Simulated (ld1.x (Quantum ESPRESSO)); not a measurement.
**astatine (At): variants of one TM potential**

Base potential:

| Quantity | Value |
| --- | --- |
| Element | astatine |
| Generator | ld1.x (Quantum ESPRESSO) 7.5 |
| Type | norm-conserving Troullier–Martins (Kleinman–Bylander form) |
| Functional | LDA (PZ) |
| Relativity | scalar-relativistic |
| Frozen core | [Kr] 4d10 4f14 5s2 |
| Valence charge | 23 |
| Reference configuration | 5p6 5d10 6s2 6p5 |
| Partial waves | 6s (bound): rc 1.65 bohr; 5p (bound): rc 1.60 bohr; 5d (bound): rc 1.50 bohr |
| Local potential | all-electron potential smoothed inside 1.60 bohr (lloc = -2) |
| Core correction | none |

Occupied shells without a wave of their own: 6p. They enter only through the test configuration that unscreens the potential.

All-electron outer shells of the reference configuration (LDA (PZ), scalar-relativistic, ld1.x):

```tsv
shell	level (eV)	outermost node (bohr)	outermost maximum (bohr)
4f	-194.85	–	0.33
5s	-186.73	0.43	0.74
5p	-116.90	0.46	0.81
5d	-39.73	0.49	0.97
6s	-19.66	0.93	1.70
6p	-6.85	1.07	2.16
```

Cutoffs, loose and tight: the cutoffs (Ry, on a coarse ladder) from which the occupation-weighted sum of valence levels, in a spherical-Bessel basis at the reference potential, stays within 10 and 1 mRy of its value at 400 Ry. They do not see the model core or the augmentation charge, which bear on the density cutoff. Test errors are all-electron minus pseudo excitation energies from the reference, over the configurations 5p6 5d10 6s2 6p4; 5p6 5d10 6s2 6p3; 5p6 5d10 6s2 6p2; 5p6 5d9 6s2 6p5; 5p6 5d10 6s1 6p6; 5p6 5d10 6s2 6p4.5; 5p6 5d10 6s2 6p1 (two spin-polarised tests are not counted in the largest error). A dash means not determined; rows that change the core or the reference have their own tests. The largest error is taken over the tests solved by every variant that gives reliable tests at all: 5p6 5d10 6s1 6p6; 5p6 5d10 6s2 6p2; 5p6 5d10 6s2 6p3; 5p6 5d10 6s2 6p4; 5p6 5d10 6s2 6p4.5; 5p6 5d9 6s2 6p5.

A true bound ghost makes a file unfit for plane-wave use even where its test errors are small: the radial tests pick states by their node count and pass the ghost by.

On the changes marked as counting shells twice: ld1.x takes every shell without a wave as core, so the model core holds the marked electrons as well and exchange and correlation see them twice. This cancels in the reference configuration, but the file is broken for other ones, and its errors say nothing about a proper core correction.

| change | outcome | cutoff, loose | cutoff, tight | bound ghosts | largest test error (meV) |
| --- | --- | --- | --- | --- | --- |
| base | generated, misses its reference levels by 0.45 eV | 70 Ry | 110 Ry | none | +2354 |
| core correction a·sin(br)/r model core inside 1.84 bohr (6p counted twice) | generated, misses its reference levels by 0.45 eV | 70 Ry | 110 Ry | none | +1542 |
| wave 5d (bound): rc 1.50 bohr becomes 5d (bound): rc 2.30 bohr | generated, misses its reference levels by 0.45 eV | 70 Ry | 90 Ry | none | +2352 |
| local potential the d channel | generated, misses its reference levels by 0.32 eV | 70 Ry | 110 Ry | s | -1723 |
| wave 6s (bound): rc 1.65 bohr becomes 6s (bound): rc 2.18 bohr | generated, misses its reference levels by 0.45 eV | 70 Ry | 110 Ry | none | +2361 |
| wave 5p (bound): rc 1.60 bohr becomes 5p (bound): rc 1.42 bohr | generated, misses its reference levels by 0.53 eV | 80 Ry | 120 Ry | none | +2773 |
| local potential all-electron potential smoothed inside 0.60 bohr (lloc = -2) | failed: run_pseudo: Errors in PS-KS equation | – | – | – | – |
| functional PBEsol | generated, misses its reference levels by 0.45 eV | 70 Ry | 110 Ry | none | +2358 |

**Question.** What comes out with this change to the base: all radii scaled by about 1.41 (s 2.32, p 2.26, d 2.12 bohr); local potential all-electron potential smoothed inside 2.26 bohr (lloc = -2)?

**Answer.** outcome: generated, misses its reference levels by 2.60 eV; cutoff, loose: 60 Ry; cutoff, tight: 100 Ry; bound ghosts: none; largest test error (meV): +14191.

**Question.** What comes out with this change to the base: core [Xe] 4f14, valence charge 17; reference 5d10 6s2 6p5; waves now 6p (bound): rc 2.25 bohr; 5d (bound): rc 1.25 bohr; 6s (bound): rc 1.75 bohr; local potential the s channel; core correction Bessel-smoothed model core inside 1.10 bohr?

**Answer.** outcome: generated; cutoff, loose: 90 Ry; cutoff, tight: 120 Ry; bound ghosts: none; largest test error (meV): -295.

Timing: 10 timed runs behind this (1 unconverged or failed) lasted 1.1 to 7.7 s of wall time each (median 4.1 s), on one thread (processor not recorded).
